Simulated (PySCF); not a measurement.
**Substituent effects on chemical shifts**

Parent skeleton `[CH2:1]1[CH2:2][SiH2:3][NH:4][SiH2:5]1`; one hydrogen on atom 1 is replaced by X. Hydrogens on one atom are averaged.

PySCF calculation with shieldings: GIAO PBE0/pcSseg-1 and PBE0-D3(BJ)/def2-SVP geometry; single conformer, rapidly exchanging positions averaged, relativity neglected, in vacuum.

δ = σ(ref) − σ, references computed at the same level: ¹³C (184.41 ppm), ²⁹Si (351.99 ppm), ¹H (31.27 ppm) against TMS; ¹⁵N (265.67 ppm) against NH3.

Parent (X = H): C1 6.0, C2 6.0, Si3 -18.6, N4 8.2, Si5 -18.6, H(C1) 1.03, H(C2) 1.03, H(Si3) 4.87, H(Si5) 4.87 ppm. Effects are Δδ = δ(X) − δ(H), positive for deshielding.

Question: Order these by the shift of C1, most shielded first.
A. X = BMe2
B. X = OC2H5
C. X = CH2OH

Answer: C (+19.6 ppm), A (+27.3 ppm), B (+62.9 ppm).

Question: Order these by the shift of Si5, most shielded first.
A. X = CH2OH
B. X = BMe2
C. X = OC2H5

Answer: C (-4.4 ppm), B (-2.6 ppm), A (+6.3 ppm).

Experimental scales use liquid or dissolved standards, which lie at an offset from isolated NH3 (liquid NH3: subtract about 20 ppm).

Run times: 4 timed runs behind this (PBE0/pcSseg-1 NMR shielding; inputs of 14 to 22 atoms) took 16 s to 1.7 min of wall time each, on one thread of Arm Neoverse N1 or Arm Neoverse V1 (where recorded). Some hosts were shared with other jobs, which can slow a run.
